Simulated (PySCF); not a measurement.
# A survey of 31P NMR shifts

[PySCF: geometry: GFN2-xTB; σ from GIAO-PBE0/pcSseg-1; relativity neglected; one computed conformer; fast rotation and ring inversion assumed for equivalent nuclei; no solvent model]

Shieldings were converted by a linear fit to measured shifts: 31P (scatter 18.1 ppm rms vs H3PO4, solution or neat liquid). Occasional misses reach two or three times the rms, and more in compound classes unlike the fitted ones.

Q: Give the 31P shifts of `C[Si@]([SiH3])(P)C[SiH3]`, `CC[Si@H]([SiH3])[SiH2]P`.

A: 
| compound | environment | δ (ppm) |
| --- | --- | --- |
| C[Si@]([SiH3])(P)C[SiH3] | phosphorus bonded to Si, 2 H | -224.8 |
| CC[Si@H]([SiH3])[SiH2]P | phosphorus bonded to Si, 2 H | -251.7 |

Q: Order these by 31P shift, lowest first.
A. C=CC#P
B. C=Cc1cpc(C=O)c([SiH3])c1
C. C=C[SiH2][Si@](C)(P)C(Cl)Cl

A: C (-237.9 ppm, phosphorus bonded to Si, 2 H), A (41.1 ppm, phosphorus bonded to C), B (237.0 ppm, phosphorus bonded to 2 C, in a 6-membered ring).

Time and hardware: 5 timed runs behind this (PBE0/pcSseg-1 NMR shielding; inputs of 7 to 20 atoms) took 4.9 s to 2.7 min of wall time each (median 77 s), on one thread of various AMD EPYC and Arm Neoverse processors (where recorded). Some hosts were shared with other jobs.
